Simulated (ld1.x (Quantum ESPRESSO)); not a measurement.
## Building the PAW potential for Np (Z = 93) (PW91, scalar-relativistic).

ld1.x (Quantum ESPRESSO) 7.5 input, shortened:

```
&input
   title='Np', zed=93., rel=1, dft='PW91', iswitch=3,
   config='[Rn] 5f4 6d1 7s1.5 7p0.5'
 /
 &inputp
   pseudotype=3, lpaw=.true., tm=.true., lloc=-1, rcloc=2.60,
   nlcc=.true., rcore=0.65,
   which_augfun='PSQ', rmatch_augfun_nc=.true.
 /
8
7S  1  0   1.50   0.00  2.50  3.25  0.0
7S  1  0   0.00   3.60  2.50  3.25  0.0
6P  2  1   6.00   0.00  0.75  0.90  0.0
7P  3  1   0.50   0.00  0.75  0.90  0.0
6D  3  2   1.00   0.00  3.50  4.35  0.0
6D  3  2   0.00   0.20  3.50  4.35  0.0
5F  4  3   4.00   0.00  1.50  1.85  0.0
5F  4  3   0.00   0.85  1.50  1.85  0.0
 &test
   configts(1)='5f4 6p6 6d1 7s1.5 7p0.5'
 /
```

(1) Is a potential produced?

Answers

(1) No. ld1.x (Quantum ESPRESSO) 7.5 stopped with "new_paw_hamiltonian: negative rho": the spherical valence density built from the smooth waves and the augmentation charge turned negative at some radius.

Cost: the run behind this lasted 0.29 s of wall time on one thread (processor not recorded).
